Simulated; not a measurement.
Species: the mendelevium ion Md3+. Configuration: [Rn] 5f12.

Calculated with a radial shooting solver on a logarithmic mesh with Libxc functionals: scalar-relativistic Kohn-Sham, BLYP, spin-unpolarised, spherical densities, finite nucleus; Fermi nuclear charge, rms radius 5.89 fm (estimated from 0.836 A^(1/3) + 0.57 fm).

Energy parts (hartree):
total: -35608.0632
kinetic: 43751.3926
electron-nucleus: -91767.7979
Hartree: 12969.5829
exchange-correlation: -561.2407

Orbitals (lengths in bohr, moments of r in powers of bohr; r(max) is where P^2 peaks):
orbital  occ.  eigenvalue (hartree)       <r^4>   <1/r>    r(max)      <r^2>
1s          2             -5374.663   1.170e-07   146.7  0.006776  0.0001987
2s          2             -1043.804  0.00001524   34.66   0.04154   0.002930
2p          6             -835.3504  0.00001546   27.27   0.03659   0.002774
3s          2             -271.9486   0.0005362   12.64    0.1184    0.01883
3p          6             -215.2853   0.0006936   10.60    0.1237    0.02105
3d         10             -173.0255   0.0005438   9.713    0.1016    0.01770
4s          2             -73.65697     0.01035   5.543    0.2626    0.08520
4p          6             -55.22174     0.01517   4.740    0.2854     0.1023
4d         10             -39.11963     0.01860   4.273    0.2879     0.1106
4f         14             -22.93893     0.01866   3.933    0.2457     0.1040
5s          2             -17.83081      0.1662   2.574    0.5330     0.3453
5p          6             -11.89259      0.2844   2.179    0.5980     0.4476
5d         10              -6.34660      0.5425   1.833    0.6655     0.6015
5f         12              -1.30777       3.412   1.284    0.7993      1.294
6s          2              -3.36119       3.904   1.095     1.113      1.649
6p          6              -1.97368       10.30  0.8440     1.354      2.630

The highest occupied level is 5f at -35.586 eV. The density falls to 0.001 e/bohr^3 at r = 3.29 bohr.

Run time: the calculation behind this took 0.18 s (wall time) on one thread (processor not recorded).
